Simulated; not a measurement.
C2H10O5Si2Ti⁻, that is (OMe)2Ti(OSiH2)2O with one electron more. The state is a doublet with charge -1. Geometry PBE-D4/def2-SVP, that of the neutral singlet; atoms count from 1.

```xyz
20

Ti    0.209   -0.157   -0.293
O     1.672    0.046    0.691
C     2.486    0.346    1.783
O     0.598   -0.959   -1.843
C     1.591   -1.515   -2.653
O    -1.062   -1.083    0.636
Si   -2.588   -0.685    1.205
O    -2.923    0.905    0.786
Si   -2.101    2.073   -0.097
O    -0.616    1.451   -0.563
H     3.535    0.029    1.585
H     2.135   -0.178    2.700
H     2.490    1.441    1.988
H     1.656   -0.971   -3.622
H     1.360   -2.581   -2.878
H     2.592   -1.475   -2.165
H    -2.617   -0.804    2.701
H    -3.612   -1.579    0.570
H    -2.910    2.422   -1.312
H    -1.894    3.274    0.779
```

The highest occupied level of the charge -1 doublet lies above zero (up to 1.64 eV). Energy differences put its binding near zero (0.01 eV; vertical, to the charge 0 singlet, at PBE0-D4/def2-TZVP), which leaves it undecided.

(1) Estimate the Mulliken populations from the PBE0/def2-TZVP orbitals of the program.

(2) Where does the spin sit?

(3) And the Mayer bond orders between bonded heavy atoms (over 0.3)?

Results:

(1) 
| atom | charge (e) | spin (α − β) | d electrons |
| --- | --- | --- | --- |
| Ti1 | 1.29 | 0.94 | 2.29 |
| O2 | -0.60 | 0.00 | – |
| C3 | -0.18 | 0.00 | – |
| O4 | -0.61 | -0.01 | – |
| C5 | -0.18 | 0.00 | – |
| O6 | -0.65 | 0.00 | – |
| Si7 | 0.50 | 0.03 | – |
| O8 | -0.45 | 0.00 | – |
| Si9 | 0.50 | 0.02 | – |
| O10 | -0.65 | 0.00 | – |
| H11 | 0.08 | 0.00 | – |
| H12 | 0.08 | 0.01 | – |
| H13 | 0.08 | 0.01 | – |
| H14 | 0.08 | 0.00 | – |
| H15 | 0.08 | 0.00 | – |
| H16 | 0.09 | 0.00 | – |
| H17 | -0.11 | 0.00 | – |
| H18 | -0.11 | 0.00 | – |
| H19 | -0.11 | 0.00 | – |
| H20 | -0.11 | 0.00 | – |
Mulliken values and Mayer orders depend strongly on the basis.

(2) Summed by element: Ti 0.94, O -0.01, C 0.00, Si 0.05, H 0.02, of 1 unpaired in all. Largest on single atoms: Ti1 0.94, Si7 0.03, Si9 0.02.

(3) Ti1–O2 0.79 (1.77 Å); Ti1–O4 0.77 (1.79 Å); Ti1–O6 0.66 (1.83 Å); Ti1–O10 0.66 (1.83 Å); O2–C3 1.06 (1.39 Å); O4–C5 1.08 (1.40 Å); O6–Si7 1.36 (1.68 Å); Si7–O8 1.12 (1.68 Å); O8–Si9 1.12 (1.68 Å); Si9–O10 1.36 (1.68 Å).
